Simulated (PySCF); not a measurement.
Method: PySCF 2.14.0 with r2SCAN-D4/def2-TZVP. Isolated molecules, 0 K electronic values unless said otherwise. One relaxed conformer stands for a flexible species; it need not be the lowest. 

Reference species (SMILES): `[CH3][Al]([CH3])[OH]` (C–Al–O–H torsion 2°) (neutral, multiplicity 1).

```json
{
 "S1 oscillator strength": "0.000",
 "HOMO": "-6.62 eV"
}
```

Changed species: `[CH3][Al]([CH3])[CH3]` (0 of 3 CH3 replaced by OH; the reference has 1 of 3 CH3 replaced by OH).

What does the change do to the S1 oscillator strength and HOMO?

the S1 oscillator strength hardly moves; the HOMO rises by 0.08 eV, to -6.54 eV.
